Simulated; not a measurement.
Values are calculated unless marked as measured or tabulated.
Ni XXV, 4 electrons, occupied as [He] 2s1 2p1 (not the ground configuration). Code: a radial shooting solver on a logarithmic mesh with Libxc functionals. Model: non-relativistic Kohn-Sham, PBEsol, spin-polarised, spherical densities, point nucleus; open shells are filled with parallel spins first.

Unscreened Slater integrals over Kohn-Sham orbitals (eV). They are taken over the spin-up orbitals. Empty in this configuration: 3s.

\begin{tabular}{lr}
integral & value \\ \hline
F0(2p,2p) & 128.31 \\
F2(2p,2p) & 61.814 \\
F0(2p,2s) & 116.04 \\
G1(2p,2s) & 64.735 \\
F0(2p,1s) & 172.62 \\
G1(2p,1s) & 33.457 \\
F0(2p,3s) & 60.996 \\
G1(2p,3s) & 6.5513 \\
F0(2s,2s) & 108.46 \\
F0(2s,1s) & 151.52 \\
G0(2s,1s) & 15.284 \\
F0(2s,3s) & 59.378 \\
G0(2s,3s) & 5.1753 \\
F0(1s,1s) & 468.36 \\
F0(1s,3s) & 69.907 \\
G0(1s,3s) & 3.8427 \\
F0(3s,3s) & 46.736 \\
\end{tabular}

Derived for the open shells (J is the average intra-shell exchange parameter used in DFT+U). 2p: J = F2/5 = 12.36 eV.

Time and hardware: the calculation behind this needed 0.06 s of wall time on one thread (processor not recorded).
